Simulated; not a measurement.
Values are calculated unless marked as measured or tabulated.
The dubnium ion Db+, 104 electrons, occupied as [Rn] 5f12 6d2.5 7s1.5 7p2 (fractional occupations, a model configuration).

Code: a radial shooting solver on a logarithmic mesh with Libxc functionals. Model: scalar-relativistic Kohn-Sham, PBE, spin-unpolarised, spherical densities, finite nucleus; Fermi nuclear charge, rms radius 5.96 fm (estimated from 0.836 A^(1/3) + 0.57 fm).

Energy parts (eV):
total: -1073366.90
kinetic: 1351005.42
electron-nucleus: -2795530.97
Hartree: 387533.86
exchange-correlation: -16375.20

Orbitals (lengths in bohr, moments of r in powers of bohr; <r^-3> diverges for s and p1/2; r(max) is where P^2 peaks):
| orbital | occ. | eigenvalue (eV) | r(max) | <r^-3> |
|---|---|---|---|---|
| 1s | 2 | -161658.0 | 0.006214 | - |
| 2s | 2 | -31929.36 | 0.03880 | - |
| 2p | 6 | -25033.02 | 0.03476 | 85360 |
| 3s | 2 | -8415.606 | 0.1112 | - |
| 3p | 6 | -6555.248 | 0.1176 | 21840 |
| 3d | 10 | -5264.652 | 0.09690 | 2102 |
| 4s | 2 | -2329.823 | 0.2463 | - |
| 4p | 6 | -1725.770 | 0.2703 | 6150 |
| 4d | 10 | -1233.844 | 0.2727 | 552.8 |
| 4f | 14 | -752.9727 | 0.2315 | 128.9 |
| 5s | 2 | -580.9741 | 0.4961 | - |
| 5p | 6 | -383.7791 | 0.5600 | 1665 |
| 5d | 10 | -210.1954 | 0.6195 | 129.0 |
| 6s | 2 | -107.7334 | 1.010 | - |
| 6p | 6 | -57.7429 | 1.218 | 300.5 |
| 5f | 12 | -50.1588 | 0.7131 | 19.37 |
| 6d | 2.5 | -17.8649 | 1.621 | 13.10 |
| 7s | 1.5 | -17.8067 | 2.351 | - |
| 7p | 2 | -9.1494 | 3.161 | 34.75 |

The highest occupied level is 7p at -9.149 eV. The density falls to 0.001 e/bohr^3 at r = 4.98 bohr. Summed over all electrons, <r^2> = 88.16 bohr^2, which gives a Langevin (diamagnetic) susceptibility term of -69.8 x 10^-6 cm^3/mol. The electron density at the nucleus is 2.137e+07 e/bohr^3 (large components only).

Cost: the run behind this took 0.19 s on one thread (processor not recorded).
